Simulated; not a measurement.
isobutane (C4H10), singlet, geometry from GFN2-xTB; CCSD/STO-3G.

A correct input:

The program was given this input:
Input:
```yaml
crystal:
  periodic: [false, false, false]
  atoms:
    - {symbol: C, position_ang: [-0.00195152, -0.00061004, 0.38481069]}
    - {symbol: H, position_ang: [-0.00751045, -0.00234774, 1.48094753]}
    - {symbol: C, position_ang: [-0.00123091, 1.44790471, -0.09715431]}
    - {symbol: H, position_ang: [0.00424357, 1.48409224, -1.18472901]}
    - {symbol: H, position_ang: [-0.88573890, 1.97154531, 0.25886234]}
    - {symbol: H, position_ang: [0.87836999, 1.97364557, 0.26781215]}
    - {symbol: C, position_ang: [1.25514309, -0.72222321, -0.09422305]}
    - {symbol: H, position_ang: [1.29052529, -0.73769513, -1.18172798]}
    - {symbol: H, position_ang: [2.14862954, -0.22046678, 0.27077580]}
    - {symbol: H, position_ang: [1.26840623, -1.74929777, 0.26388821]}
    - {symbol: C, position_ang: [-1.25239927, -0.72520857, -0.10694449]}
    - {symbol: H, position_ang: [-1.27670860, -0.74075155, -1.19475225]}
    - {symbol: H, position_ang: [-1.26684969, -1.75231611, 0.25102616]}
    - {symbol: H, position_ang: [-2.15073527, -0.22558539, 0.24896396]}
basis:
  gaussian:
    orbitals: STO-3G
magnetization: {spin_polarized: false}
correlation: {method: ccsd}
```

It converges to -155.74402 Eh.

Edit:
```diff
-    - {symbol: H, position_ang: [1.26840623, -1.74929777, 0.26388821]}
+    - {symbol: H, position_ang: [1.25912203, -1.03034558, 0.01321033]}
```

Problem. What does the program do after this edit?

Solution. Two atoms were placed far too close. The run ends without an error, but with the wrong result: -152.67602 Eh against -155.74402 Eh for the correct input (3.07 Eh).

Edit:
```diff
   gaussian:
-    orbitals: STO-3G
+  orbitals: STO-3G
 magnetization: {spin_polarized: false}
```

Problem. What does the program do after this edit?

Solution. The block under gaussian lost its indent. The program stops before any SCF cycle: `Error: YAML parse error: error: line 19 column 11: 'gaussian:' is empty; name the basis at 'orbitals', or remove the key`.

Edit:
```diff
   atoms:
-    - {symbol: C, position_ang: [-0.00195152, -0.00061004, 0.38481069]}
+    - {symbol: C, position: [-0.00195152, -0.00061004, 0.38481069]}
```

Problem. What does the program do after this edit?

Solution. position was typed without its unit. The program stops before any SCF cycle: `Error: invalid value for 'crystal.atoms': an atom of a molecule in open space has symbol and position_ang alone`.
